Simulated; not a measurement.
Reactions of C₂H₆O₂Si (`O=CC[SiH2]O`).

Program: an electronic-structure code. Geometries: PBE0-D4/def2-TZVP. ΔE: electronic, gas phase. CCSD(T)/CBS is the MP2 limit (def2-TZVPP, def2-QZVPP) plus CCSD(T) − MP2 in def2-TZVPP, frozen cores. This one scheme is used for every species, atoms too. DFT in def2-TZVPP. Open shells (•) are unrestricted, without spin–orbit coupling. Spin–orbit coupling would lower the free atoms: a little for C, O, Si. def2 core potentials past Kr. For As, Se, Sn outer-core shells are correlated without core-valence functions, so the limit isn't a true one: a few kJ/mol of doubt a bond, and 10 to 20 or more in all where bonds break to atoms. Scalar relativity is left out up to krypton. Each species was taken in one conformer, which may not be the lowest.

```csv
reaction,PBE-D4 (eV),ωB97M-V (eV),CCSD/CBS(def2) (eV),CCSD(T)/CBS(def2) (eV)
`O=CC[SiH2]O` + HCl → `O=CCCl` + `O[SiH3]`,0.92,0.93,0.89,0.91
`O=CC[SiH2]O` + `O[Si](F)(Cl)Cl` → `O[SiH2]O[Si](F)(Cl)Cl` + `CC=O`,-1.07,-1.21,-1.30,-1.25
`O=CC[SiH2]O` → `[SiH3]OC1CO1`,1.69,1.72,1.76,1.77
`O=CC[SiH2]O` + H₂Se → `O[SiH2][SeH]` + `CC=O`,-0.59,-0.56,-0.62,-0.60
`O=CC[SiH2]O` + `CCN` → `NCCC=O` + `C[SiH2]O`,0.16,0.12,0.08,0.10
`O=CC[SiH2]O` → `CC=O` + `O[SiH]`,1.99,1.97,2.00,2.03
`O=CC[SiH2]O` → `C1OC[SiH2]O1`,0.85,0.83,0.84,0.86
`O=CC[SiH2]O` + `F[Si@H]1[O][Sn@H]1[Cl]` → `O=CC[SiH](O)Cl` + `F[SiH]1[O][SnH2]1`,-0.03,-0.10,-0.07,-0.06
`O=CC[SiH2]O` + `[AsH3]` → `O[SiH2]C[AsH2]` + `C=O`,0.36,0.33,0.26,0.26
`O=CC[SiH2]O` → 2 C• + 6 H• + 2 O• + Si•,45.45,44.72,43.94,44.64
```

Largest T1 diagnostic: 0.017, for `F[SiH]1[O][SnH2]1`.

Wall-clock times of runs on species here (2 to 12 atoms): PBE0-D4/def2-TZVPP single point (21 runs), 0.2 to 7.5 s each on 2 to 4 threads, plus one NVIDIA H100 GPU for one of the runs; PBE0-D4/def2-TZVP vibrational analysis (16 runs), 1.5 s to 2.4 min each on 2 to 4 threads. They ran on various AMD EPYC and Arm Neoverse processors (where recorded). Some hosts and some GPUs were shared with other jobs. The program was a development build.
